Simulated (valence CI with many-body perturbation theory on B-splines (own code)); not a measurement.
# Hyperfine factors and g values of Cf17+

Calculated by configuration interaction combined with many-body perturbation theory (CI+MBPT): three valence electrons over a frozen Dirac-Fock core [Xe] 4f14 5d10, a basis of 8 s, 8 p, 9 d, 9 f, 6 g, 3 h, 2 i functions for each j, with the one-electron correlation potential Σ1, the two-electron term Σ2, the three-electron term Σ3, Breit, model QED; selected CI, second order for the rest (own B-spline code, finite nucleus).

No measured levels were compared; by estimate terms of the open shell hold to a few per cent of their energy, and close levels can change places; configurations with another count of f electrons can be misplaced by thousands of cm⁻¹. Core correlation moves these levels by up to 21000 cm⁻¹, and in measured spectra 5 to 20 % of such shifts remained as error; rates that hang on mixing are uncertain with them.

A/g_I is the dipole constant over the nuclear g factor μ/I (μ in nuclear magnetons, uniformly magnetised nucleus), B/Q the quadrupole constant per barn. Both hold the static response of the core; the bare values leave it out. Large factors of s and p1/2 electrons are usually good to 5 to 10 %; those of open d and f shells near neutrality can be off by tens of per cent, and small factors of p3/2, d and f electrons come from cancelling terms and can be off by a factor of two or in sign, in half-filled shells by more. B is blank for J = 1/2, where it vanishes, and for nearly pure S terms. Energies count from the lowest level.

Levels are named by their leading jj configuration (3d3/2^4 stands for four electrons in 3d with j = 3/2), which in mixed levels can hold well under half, so a name can repeat and another be missing. Letters in brackets count levels of one name in rising energy.

```
                      Level  E (cm⁻¹)      g  A/g_I (MHz)  A/g_I bare  B/Q (MHz/b)  B/Q bare
         (5f5/2 6s^2) J=5/2         0  0.855         1640        1860         3350      2520
         (5f7/2 6s^2) J=7/2     21021  1.142         1130        1490         3980      2740
         (6s^2 6p1/2) J=1/2     21994  0.664       190000      180000                       
         (5f5/2^2 6s) J=7/2    199500  0.692       -58700      -55200         2720      2000
         (5f5/2^2 6s) J=9/2    205410  0.987        45900       43400         2670      1930
         (5f5/2^2 6s) J=3/2    207560  0.476      -110000     -104000        -1070      -731
         (5f5/2^2 6s) J=5/2    209950  0.961        43700       41300         -646      -588
 (5f5/2 6s 6p1/2) J=5/2 [a]    216640  0.792         2940        2970         2070      1630
(5f5/2 5f7/2 6s) J=11/2 [a]    220400  1.128        42400       40400         3420      2320
 (5f5/2 5f7/2 6s) J=7/2 [a]    222210  1.149        33200       31800         -927      -938
 (5f5/2 5f7/2 6s) J=9/2 [a]    223300  1.146        32900       31600          751       405
     (5f5/2 6s 6p1/2) J=7/2    230550  1.061        90000       85000        -2210     -2460
 (5f5/2 5f7/2 6s) J=9/2 [b]    231870  0.993         48.4         370         2420      1700
 (5f5/2 5f7/2 6s) J=5/2 [a]    232310  1.046        -4240       -3570          725       688
 (5f5/2 5f7/2 6s) J=7/2 [b]    232380  0.971        -8670       -7860         -281      -326
        (5f7/2^2 6s) J=13/2    232950  1.214        43100       41300         4440      2940
         (5f5/2^2 6s) J=1/2    234700  2.435       478000      452000                       
     (5f5/2 6s 6p1/2) J=3/2    234990  0.608      -138000     -130000         -488      -764
 (5f5/2 6s 6p1/2) J=5/2 [b]    238980  1.050        43300       41100         3980      3320
 (5f7/2 6s 6p1/2) J=7/2 [a]    241640  1.250        34000       32600         2160      1030
         (6s^2 6p3/2) J=3/2    244650  1.333         9830        8480        25100     22900
 (5f5/2 5f7/2 6s) J=3/2 [a]    244980  1.469        45500       43900         1390       870
 (5f5/2 5f7/2 6s) J=5/2 [b]    245030  1.296        89100       84500        -1800     -1340
(5f5/2 5f7/2 6s) J=11/2 [b]    246420  1.020       -34600      -31900         5430      3740
         (5f7/2^2 6s) J=9/2    247620  1.209        63400       60200         96.1      29.8
 (5f5/2 5f7/2 6s) J=3/2 [b]    252030  1.114        10600       10400        -1250      -915
    (5f5/2 5f7/2 6s) J=13/2    256790  1.092        43600       41300         7170      5060
     (5f7/2 6s 6p1/2) J=9/2    258130  1.184        78400       74100        -5420     -5890
         (5f7/2^2 6s) J=7/2    258800  1.095       -50200      -46500         -514      -356
     (5f5/2 5f7/2 6s) J=1/2    259880  1.503        22100       21600                       
        (5f7/2^2 6s) J=11/2    260410  0.994       -39200      -36600         5820      4070
     (5f7/2 6s 6p1/2) J=5/2    260790  1.034       -81700      -76400         -553     -1230
 (5f7/2 6s 6p1/2) J=7/2 [b]    264330  1.017        -7550       -6620         6040      4700
         (5f7/2^2 6s) J=5/2    266750  1.321       105000       99400        -2280     -1560
         (6s 6p1/2^2) J=1/2    268990  1.597       426000      399000                       
         (5f7/2^2 6s) J=3/2    276920  1.217       -95500      -88300        -2110     -1490
         (5f7/2^2 6s) J=1/2    308490  1.989       549000      516000                       
            (5f5/2^3) J=9/2    418370  0.781         3340        2770          535       494
            (5f5/2^3) J=3/2    431350  0.810        -2810       -2900         -238      -329
 (5f5/2 6s 6p3/2) J=7/2 [a]    434400  1.141        62600       58900         5360      4640
```

Cost: the calculation behind this needed 6.9 min of wall time on one thread of Intel Xeon Platinum 8259CL (Skylake/Cascade Lake). The host was shared, so the time is rough.
